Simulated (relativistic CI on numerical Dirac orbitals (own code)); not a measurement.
Radial parameters of Ts⁹⁰⁺

Computed by Dirac-Coulomb-Breit CI, orbitals from a KLI potential per configuration, model QED, unscaled Slater integrals (own radial code, finite nucleus).

Slater integrals F^k, G^k are unscaled and averaged over j, outside the closed core [Ne]; ζ comes from projecting the Hamiltonian with its Breit term on Σ l·s of the shell.

- 3s²3p⁶3d⁹: ζ(3d) = 1.88e+06 cm⁻¹; <r>(3d) = 0.09844, <r^2>(3d) = 0.01126 (bohr units).
- 3s²3p⁵3d¹⁰: ζ(3p) = 1.9242e+07 cm⁻¹; <r>(3p) = 0.104, <r^2>(3p) = 0.01281 (bohr units).
- 3s²3p⁶3d⁸4s: F^2(3d,3d) = 1.0345e+06, F^4(3d,3d) = 666980, ζ(3d) = 1.8949e+06, G^2(3d,4s) = 138850 cm⁻¹; <r>(3d) = 0.09813, <r^2>(3d) = 0.01119, <r>(4s) = 0.1911, <r^2>(4s) = 0.04147 (bohr units).

(1) Give the Racah parameters of the d shell in 3s²3p⁶3d⁸4s.

Averages of the first 10 configurations, taken without configuration mixing, which lowers the lowest level and can move excited configurations by several eV; other configurations of the list can lie among them:

```csv
Configuration,Parity,States,Average energy above the lowest level (eV)
3s²3p⁶3d⁹,even,10,234.8
3s²3p⁵3d¹⁰,odd,6,2498.5
3s3p⁶3d¹⁰,even,2,5366.3
3s²3p⁶3d⁸4s,even,90,4743.2
3s²3p⁶3d⁸4p,odd,270,5829.2
3s²3p⁶3d⁸4d,even,450,6693.2
3s²3p⁴3d¹⁰4s,even,30,9259.4
3s²3p⁵3d⁹4s,odd,120,6993.8
3s²3p⁶3d⁷4s²,even,120,9310.4
3s²3p⁶3d⁸4f,odd,630,7108.6
```

Results:

(1) B = F²/49 − 5F⁴/441 = 13550 cm⁻¹ and C = 35F⁴/441 = 52935 cm⁻¹.

Cost: the calculation behind this took 1.1 s on one thread (processor not recorded).
